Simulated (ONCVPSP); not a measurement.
## Building the ONCV potential for Ni (PBE, scalar-relativistic).

The input file (ONCVPSP 4.0.1):

```
# ATOM AND REFERENCE CONFIGURATION
# atsym  z   nc   nv     iexc    psfile
  Ni 28.00    5    1        4      upf
#
#   n    l    f
    1    0    2.00
    2    0    2.00
    2    1    6.00
    3    0    2.00
    3    1    6.00
    3    2    7.00
#
# PSEUDOPOTENTIAL AND OPTIMIZATION
# lmax
    2
#
#   l,   rc,      ep,       ncon, nbas, qcut
    0    1.35    0.20    4    8    4.60
    1    1.65    0.03    3    6    4.30
    2    1.55    0.00    3    8   10.50
#
# LOCAL POTENTIAL
# lloc, lpopt,  rc(5),   dvloc0
    4    5    0.95   -1.00
#
# VANDERBILT-KLEINMAN-BYLANDER PROJECTORs
# l, nproj, debl
    0    2    1.20
    1    3    3.30
    2    2    2.20
#
# MODEL CORE CHARGE
# icmod, fcfact, rcfact
    0    0.00    0.00
#
# LOG DERIVATIVE ANALYSIS
# epsh1, epsh2, depsh
   -3.00    5.00    0.02
#
# OUTPUT GRID
# rlmax, drl
    6.00    0.01
#
# TEST CONFIGURATIONS
# ncnf
    4
# nvcnf
#   n    l    f
    2
    3    2    8.00
    4    0    2.00
#
    2
    3    2    8.00
    4    0    1.00
#
    1
    3    2    8.00
#
    2
    3    2    8.50
    4    0    1.50
#
```

Command:

```bash
oncvpsp.x < Ni.dat > Ni.out
```

The program printed (shortened: citation, most of the input echo, consistency checks and plot data are left out):

```
ONCVPSP  (Optimized Norm-Conservinng Vanderbilt PSeudopotential)
scalar-relativistic version 4.0.1

#   n    l    f        energy (Ha)
    1    0    2.00    -3.0327509E+02
    2    0    2.00    -3.7566433E+01
    2    1    6.00    -3.2525869E+01
    3    0    2.00    -5.5338229E+00
    3    1    6.00    -4.0684043E+00
    3    2    7.00    -1.7295388E+00

Reference configufation results
  iterations    18
  all-electron total energy (Ha)   -1.51818005D+03

Begin loop to  construct optimized pseudo wave functions
and semi-local pseudopoentials for all angular momenta

WARNING wellstate: moderately localized bound state found for n= 4 l=  0
WARNING scattering state with energy  0.05000000
WARNING will be used for the first projector

   Wellstate for l =  0  n =  6
     eigenvalue =   0.0500
     asymptotic potential =   0.5500
     half-point radius =  5.7161

   Wellstate for l =  0  n =  6
     eigenvalue =   1.2500
     asymptotic potential =   1.7500
     half-point radius =  3.0156

Calculating optimized projector #   1

 for l=   0

    Fraction of norm inside rc  0.029445
    Optimizing pswf for qcut=   4.59 a_B^-1,  ecut=  10.52 Ha
    Residual kinetic energy error=  2.16D-03 Ha
 ERROR pspot:  first pseudo wave function has node,          program will stop
 ERROR pspot: try changing psp parameters for this l
```

The run stopped because the optimised pseudo-wave of the first projector has a node, so the radial equation cannot be inverted for a potential.

The run took about 0.24 s on one core of a shared server CPU.
